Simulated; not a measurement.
**Nudged elastic band run: AlAsBFH6Si**

The input (input.yaml):

```yaml
crystal:
  periodic: [false, false, false]
  atoms:
    - { symbol: F, position_ang: [-1.694512, -1.955729, 0.33545] }
    - { symbol: B, position_ang: [-0.778028, -0.997792, 0.463312] }
    - { symbol: Si, position_ang: [1.136659, -1.556217, 0.950566] }
    - { symbol: Al, position_ang: [-1.253811, 1.069796, 0.055326] }
    - { symbol: As, position_ang: [-0.816638, 1.993146, -2.16242] }
    - { symbol: H, position_ang: [1.792717, -0.461637, 1.738879] }
    - { symbol: H, position_ang: [1.911782, -1.688886, -0.328788] }
    - { symbol: H, position_ang: [1.255006, -2.839469, 1.712418] }
    - { symbol: H, position_ang: [-1.872276, 2.057621, 1.14614] }
    - { symbol: H, position_ang: [-0.059089, 3.171917, -1.558714] }
    - { symbol: H, position_ang: [0.443589, 1.150049, -2.331568] }
basis:
  gaussian: { orbitals: def2-SVP }
hamiltonian:
  xc: pbe0
  dispersion: d4
neb:
  order_check: false
  images: 9
  f_tol: 0.05
  max_iterations: 56
  initial_path: idpp
  max_displacement: 0.02
  optimiser: lbfgs
  final_atoms:
    - { symbol: F, position_ang: [-1.66745625, -1.81506802, 0.24943968] }
    - { symbol: B, position_ang: [-0.68657892, -0.94170973, 0.46747006] }
    - { symbol: Si, position_ang: [1.15146207, -1.65125649, 1.04010535] }
    - { symbol: Al, position_ang: [-0.9930052, 1.17192805, 0.1296947] }
    - { symbol: As, position_ang: [0.20297396, 2.24619587, -1.70633435] }
    - { symbol: H, position_ang: [1.71621781, -0.74946354, 2.09799526] }
    - { symbol: H, position_ang: [2.06461644, -1.53955177, -0.14702645] }
    - { symbol: H, position_ang: [1.18166936, -3.06294825, 1.53757957] }
    - { symbol: H, position_ang: [-1.78000412, 2.12555325, 1.13992907] }
    - { symbol: H, position_ang: [-1.02754385, 3.05068855, -2.11200487] }
    - { symbol: H, position_ang: [-0.09695231, 1.10843107, -2.67624703] }
```

Launched with:

```bash
$ dft run input.yaml --threads 2 --pin off --max-ram 3072MiB --backend cpu --events-out ev --progress --plain --runs-dir out
```

Output, in part (warnings, iteration lines, the closing report on the highest movable image, with atoms numbered from 0):

```
NEB end point (image 0): max|allowed force component| = 1.182e-2 eV/Å (the criterion of neb.relax_end_points is 1.000e-2)
NEB end point (image 10): max|allowed force component| = 6.825e-3 eV/Å (the criterion of neb.relax_end_points is 1.000e-2)
NEB iter   1: max|band force component| = 1.183e0 eV/Å  barrier→ = 0.8479 eV  barrier← = 0.8535 eV  Δτ_max = 0.0196 Å  (293 SCF iters)
NEB iter   2: max|band force component| = 7.853e-1 eV/Å  barrier→ = 0.7817 eV  barrier← = 0.7873 eV  Δτ_max = 0.0200 Å  (275 SCF iters)
NEB iter   3: max|band force component| = 6.652e-1 eV/Å  barrier→ = 0.7313 eV  barrier← = 0.7369 eV  Δτ_max = 0.0200 Å  (270 SCF iters)
NEB iter   4: max|band force component| = 5.671e-1 eV/Å  barrier→ = 0.6902 eV  barrier← = 0.6958 eV  Δτ_max = 0.0200 Å  (269 SCF iters)
NEB iter   5: max|band force component| = 4.829e-1 eV/Å  barrier→ = 0.6567 eV  barrier← = 0.6622 eV  CI = image 5  Δτ_max = 0.0082 Å  (261 SCF iters)
NEB iter   6: max|band force component| = 4.580e-1 eV/Å  barrier→ = 0.6446 eV  barrier← = 0.6501 eV  CI = image 5  Δτ_max = 0.0200 Å  (228 SCF iters)
NEB iter   7: max|band force component| = 3.942e-1 eV/Å  barrier→ = 0.6184 eV  barrier← = 0.6240 eV  CI = image 5  Δτ_max = 0.0200 Å  (254 SCF iters)
NEB iter   8: max|band force component| = 3.331e-1 eV/Å  barrier→ = 0.5973 eV  barrier← = 0.6029 eV  CI = image 5  Δτ_max = 0.0200 Å  (254 SCF iters)
NEB iter   9: max|band force component| = 2.846e-1 eV/Å  barrier→ = 0.5798 eV  barrier← = 0.5854 eV  CI = image 5  Δτ_max = 0.0200 Å  (261 SCF iters)
NEB iter  10: max|band force component| = 2.299e-1 eV/Å  barrier→ = 0.5658 eV  barrier← = 0.5714 eV  CI = image 5  Δτ_max = 0.0200 Å  (256 SCF iters)
NEB iter  11: max|band force component| = 2.577e-1 eV/Å  barrier→ = 0.5556 eV  barrier← = 0.5612 eV  CI = image 5  Δτ_max = 0.0051 Å  (266 SCF iters)
NEB iter  12: max|band force component| = 1.542e-1 eV/Å  barrier→ = 0.5543 eV  barrier← = 0.5599 eV  CI = image 5  Δτ_max = 0.0055 Å  (224 SCF iters)
NEB iter  13: max|band force component| = 1.965e-1 eV/Å  barrier→ = 0.5521 eV  barrier← = 0.5577 eV  CI = image 5  Δτ_max = 0.0037 Å  (215 SCF iters)
NEB iter  14: max|band force component| = 1.380e-1 eV/Å  barrier→ = 0.5513 eV  barrier← = 0.5569 eV  CI = image 5  Δτ_max = 0.0064 Å  (208 SCF iters)
NEB iter  15: max|band force component| = 2.087e-1 eV/Å  barrier→ = 0.5494 eV  barrier← = 0.5549 eV  CI = image 5  Δτ_max = 0.0041 Å  (212 SCF iters)
NEB iter  16: max|band force component| = 1.100e-1 eV/Å  barrier→ = 0.5488 eV  barrier← = 0.5544 eV  CI = image 5  Δτ_max = 0.0035 Å  (213 SCF iters)
NEB iter  17: max|band force component| = 1.541e-1 eV/Å  barrier→ = 0.5479 eV  barrier← = 0.5535 eV  CI = image 5  Δτ_max = 0.0029 Å  (209 SCF iters)
NEB iter  18: max|band force component| = 1.007e-1 eV/Å  barrier→ = 0.5475 eV  barrier← = 0.5531 eV  CI = image 5  Δτ_max = 0.0044 Å  (207 SCF iters)
NEB iter  19: max|band force component| = 1.674e-1 eV/Å  barrier→ = 0.5465 eV  barrier← = 0.5521 eV  CI = image 5  Δτ_max = 0.0033 Å  (210 SCF iters)
NEB iter  20: max|band force component| = 8.474e-2 eV/Å  barrier→ = 0.5463 eV  barrier← = 0.5518 eV  CI = image 5  Δτ_max = 0.0025 Å  (207 SCF iters)
NEB iter  21: max|band force component| = 1.193e-1 eV/Å  barrier→ = 0.5458 eV  barrier← = 0.5513 eV  CI = image 5  Δτ_max = 0.0022 Å  (205 SCF iters)
NEB iter  22: max|band force component| = 7.715e-2 eV/Å  barrier→ = 0.5455 eV  barrier← = 0.5511 eV  CI = image 5  Δτ_max = 0.0034 Å  (205 SCF iters)
NEB iter  23: max|band force component| = 1.371e-1 eV/Å  barrier→ = 0.5450 eV  barrier← = 0.5506 eV  CI = image 5  Δτ_max = 0.0027 Å  (208 SCF iters)
NEB iter  24: max|band force component| = 6.662e-2 eV/Å  barrier→ = 0.5448 eV  barrier← = 0.5504 eV  CI = image 5  Δτ_max = 0.0019 Å  (207 SCF iters)
NEB iter  25: max|band force component| = 9.363e-2 eV/Å  barrier→ = 0.5446 eV  barrier← = 0.5501 eV  CI = image 5  Δτ_max = 0.0018 Å  (202 SCF iters)
NEB iter  26: max|band force component| = 6.081e-2 eV/Å  barrier→ = 0.5444 eV  barrier← = 0.5500 eV  CI = image 5  Δτ_max = 0.0027 Å  (202 SCF iters)
NEB iter  27: max|band force component| = 1.158e-1 eV/Å  barrier→ = 0.5441 eV  barrier← = 0.5497 eV  CI = image 5  Δτ_max = 0.0023 Å  (208 SCF iters)
NEB iter  28: max|band force component| = 5.342e-2 eV/Å  barrier→ = 0.5440 eV  barrier← = 0.5496 eV  CI = image 5  Δτ_max = 0.0015 Å  (204 SCF iters)
NEB iter  29: max|band force component| = 7.679e-2 eV/Å  barrier→ = 0.5438 eV  barrier← = 0.5494 eV  CI = image 5  Δτ_max = 0.0015 Å  (200 SCF iters)
NEB iter  30: max|band force component| = 4.908e-2 eV/Å  barrier→ = 0.5437 eV  barrier← = 0.5493 eV  CI = image 5  Δτ_max = 0.0000 Å  (443 SCF iters)
Total energy: -78774.60707588 eV, -2894.9134146921 hartree
Atom 0 at    -1.768819    -1.880260     0.239677 Å, force     0.001397    -0.012716     0.015009 eV/Å
Atom 1 at    -0.807449    -0.996660     0.483430 Å, force    -0.003690    -0.005599     0.010250 eV/Å
Atom 2 at     1.041831    -1.666837     1.054823 Å, force    -0.001744    -0.007000     0.006123 eV/Å
Atom 3 at    -1.165603     1.114542     0.217509 Å, force    -0.007549     0.004921     0.002035 eV/Å
Atom 4 at    -0.254592     1.959373    -1.718452 Å, force    -0.002145     0.018483    -0.000555 eV/Å
Atom 5 at     1.645115    -0.674602     2.002429 Å, force     0.001251    -0.010228     0.006803 eV/Å
Atom 6 at     1.923224    -1.701801    -0.159748 Å, force    -0.016025     0.002271    -0.004541 eV/Å
Atom 7 at     1.047700    -3.020450     1.694183 Å, force     0.017801    -0.012314    -0.003770 eV/Å
Atom 8 at    -1.834757     2.227818     1.128795 Å, force    -0.015834    -0.004946     0.014341 eV/Å
Atom 9 at    -0.230904     3.389497    -2.146484 Å, force     0.019149     0.004699    -0.049148 eV/Å
Atom 10 at     0.469654     1.192178    -2.775562 Å, force     0.007390     0.022429     0.003452 eV/Å
Dipole moment:     0.018405     0.014214    -0.045517 e Å
```

The run converged. The order of the stationary point at the top wasn't checked.

Final band (atoms are numbered from 1 in the order of the input):

| image | path coordinate (Å) | energy (eV) | height of As5 over the plane of its neighbours (Å) |
| --- | --- | --- | --- |
| 0 | 0.00 | 0.00 | 0.95 |
| 1 | 0.29 | 0.00 | 0.92 |
| 2 | 0.58 | 0.04 | 0.82 |
| 3 | 0.86 | 0.19 | 0.62 |
| 4 | 1.14 | 0.43 | 0.33 |
| 5 | 1.42 | 0.54 | 0.02 |
| 6 | 1.69 | 0.43 | -0.30 |
| 7 | 1.97 | 0.20 | -0.59 |
| 8 | 2.26 | 0.04 | -0.81 |
| 9 | 2.54 | 0.00 | -0.91 |
| 10 | 2.83 | -0.01 | -0.93 |

Run time: 12 min on 2 threads of Intel(R) Xeon(R) 6975P-C (Granite Rapids), on a shared host, peak memory 0.35 GiB.
